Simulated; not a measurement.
C2HO, SMILES `C#C[O+]` (charge 1, multiplicity 3).

Cartesian coordinates (Å):
```xyz
4

C     -0.6656    -0.0320    -0.0711
C      0.6358     0.0288     0.0695
O      1.7683     0.0823     0.1924
H     -1.7385    -0.0791    -0.1908
```
Charge +1, spin multiplicity 3.

### Question
Give the CASSCF energy and the corrected energy for the program with frozen-core SC-NEVPT2@CASSCF(2e,2o)/cc-pVTZ // B3LYP-D3(BJ)/def2-TZVP.

### Answer

- CASSCF energy: -150.8102 Ha (equal to the ROHF energy, since a triplet in a (2e,2o) space is a single configuration)
- corrected energy: -151.2824 Ha
